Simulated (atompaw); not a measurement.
## Logarithmic derivatives: Pt (Z = 78), PAW (atompaw)

| Property | Result |
| --- | --- |
| Element | Pt |
| Generator | atompaw 4.2.0.5 |
| Type | PAW |
| Functional | LDA (PW92) |
| Relativity | scalar-relativistic |
| Frozen core | [Kr] 4d10 4f14 |
| Valence charge | 18 |
| Reference configuration | 5s2 5p6 5d7 6s0 6p0 (charge +3) |
| Partial waves | 5s (bound): rc 1.80 bohr; 6s (bound, empty): rc 1.90 bohr; 5p (bound): rc 1.65 bohr; 6p (bound, empty): rc 1.90 bohr; 5d (bound): rc 1.90 bohr; 5d channel at -2.45 Ry: rc 1.85 bohr |
| Local potential | bessel scheme, radius 1.75 bohr |
| Core correction | smooth core density matched at 1.30 bohr |
| Augmentation charge | sinc compensation charge, radius 1.45 bohr; PAW radius 1.90 bohr; waves and projectors: custom rrkj vanderbiltortho |

The phase is arctan(r·u′/u) with u = r·R(r), unwrapped; energies in Ry, scanned from -12 to 5 Ry. A pole is an energy at which the radial function vanishes at the test radius. The pseudo phase is shifted by a multiple of π to meet the all-electron one at the reference energy, and phase errors are pseudo minus all-electron; the curves can meet again beyond the range given. Levels narrower than the energy grid can be missing from the lists of poles.

```csv
channel,radius (bohr),reference energy (Ry),"poles, all-electron","poles, pseudo",unbroken range about the reference energy with phases within 0.05 rad,phase error 1 Ry above the reference energy (rad)
s,1.90,-2.41,"-9.92, 4.61","-9.92, 4.13",the whole range,-0.003
p,1.90,-1.72,-6.22,-6.22,below 0.6,-0.002
d,1.90,-2.87,-1.35,-1.35,the whole range,-0.000
```

Phases in the d channel:

```json
{"E (Ry)": "-12.00", "all-electron": "1.395", "pseudo": "1.395"}
{"E (Ry)": "-11.52", "all-electron": "1.390", "pseudo": "1.390"}
{"E (Ry)": "-11.04", "all-electron": "1.385", "pseudo": "1.385"}
{"E (Ry)": "-10.56", "all-electron": "1.379", "pseudo": "1.379"}
{"E (Ry)": "-10.08", "all-electron": "1.372", "pseudo": "1.372"}
{"E (Ry)": "-9.60", "all-electron": "1.364", "pseudo": "1.364"}
{"E (Ry)": "-9.12", "all-electron": "1.355", "pseudo": "1.356"}
{"E (Ry)": "-8.64", "all-electron": "1.346", "pseudo": "1.346"}
{"E (Ry)": "-8.16", "all-electron": "1.334", "pseudo": "1.334"}
{"E (Ry)": "-7.68", "all-electron": "1.321", "pseudo": "1.321"}
{"E (Ry)": "-7.20", "all-electron": "1.304", "pseudo": "1.304"}
{"E (Ry)": "-6.72", "all-electron": "1.284", "pseudo": "1.284"}
{"E (Ry)": "-6.24", "all-electron": "1.258", "pseudo": "1.258"}
{"E (Ry)": "-5.76", "all-electron": "1.223", "pseudo": "1.223"}
{"E (Ry)": "-5.28", "all-electron": "1.174", "pseudo": "1.174"}
{"E (Ry)": "-4.80", "all-electron": "1.096", "pseudo": "1.096"}
{"E (Ry)": "-4.32", "all-electron": "0.955", "pseudo": "0.955"}
{"E (Ry)": "-3.84", "all-electron": "0.639", "pseudo": "0.639"}
{"E (Ry)": "-3.36", "all-electron": "-0.165", "pseudo": "-0.165"}
{"E (Ry)": "-2.88", "all-electron": "-0.994", "pseudo": "-0.994"}
{"E (Ry)": "-2.40", "all-electron": "-1.325", "pseudo": "-1.325"}
{"E (Ry)": "-1.92", "all-electron": "-1.474", "pseudo": "-1.474"}
{"E (Ry)": "-1.44", "all-electron": "-1.559", "pseudo": "-1.559"}
{"E (Ry)": "-0.96", "all-electron": "-1.617", "pseudo": "-1.617"}
{"E (Ry)": "-0.48", "all-electron": "-1.663", "pseudo": "-1.663"}
{"E (Ry)": "0.00", "all-electron": "-1.703", "pseudo": "-1.703"}
{"E (Ry)": "0.48", "all-electron": "-1.741", "pseudo": "-1.741"}
{"E (Ry)": "0.96", "all-electron": "-1.780", "pseudo": "-1.780"}
{"E (Ry)": "1.44", "all-electron": "-1.824", "pseudo": "-1.824"}
{"E (Ry)": "1.92", "all-electron": "-1.876", "pseudo": "-1.876"}
{"E (Ry)": "2.40", "all-electron": "-1.943", "pseudo": "-1.943"}
{"E (Ry)": "2.88", "all-electron": "-2.037", "pseudo": "-2.037"}
{"E (Ry)": "3.36", "all-electron": "-2.178", "pseudo": "-2.178"}
{"E (Ry)": "3.84", "all-electron": "-2.410", "pseudo": "-2.411"}
{"E (Ry)": "4.32", "all-electron": "-2.809", "pseudo": "-2.811"}
{"E (Ry)": "4.80", "all-electron": "-3.365", "pseudo": "-3.367"}
```

Time and hardware: the atompaw run behind this needed 21 s of wall time on one thread (processor not recorded).
